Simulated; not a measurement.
The same redistribution along the group B, Al, In.

Program: an electronic-structure code. Geometries: PBE0-D4/def2-TZVP. ΔE: electronic, gas phase. CBS: MP2 limit from def2 TZ/QZ plus the TZ coupled-cluster correction, frozen cores. This one scheme is used for every species. DFT in def2-TZVPP. B3LYP here is the variant with VWN-RPA as its local correlation; programs differ in this. def2 core potentials past Kr. For In outer-core shells are correlated without core-valence functions, which leaves a few kJ/mol of doubt a bond. Each species was taken in one conformer, which may not be the lowest.

```csv
reaction,B3LYP-D4 (kJ/mol),ωB97M-V (kJ/mol),ωB97X-V (kJ/mol),r2SCAN-D4 (kJ/mol)
`CCOB(F)F` + `C[SiH](F)F` → `FBF` + `CCO[Si](C)(F)F`,4,5,5,8
`CC[O][Al]([F])[F]` + `C[SiH](F)F` → `[F][AlH][F]` + `CCO[Si](C)(F)F`,-1,-5,-4,0
`CC[O][In]([F])[F]` + `C[SiH](F)F` → `[F][InH][F]` + `CCO[Si](C)(F)F`,-128,-132,-127,-126
```

**Question.** Give the CCSD(T)/CBS values in the same order. (Estimate.)

**Answer.** Computed: 4, -1, -117 kJ/mol.

Largest T1 diagnostic: 0.017, for `[F][InH][F]`.

Wall-clock times of runs on species here: PBE0-D4/def2-TZVP vibrational analysis (7 runs), 14 s to 4.2 min each. They ran on 2 to 4 threads of various AMD EPYC and Arm Neoverse processors (where recorded). Some shared hosts; development build.
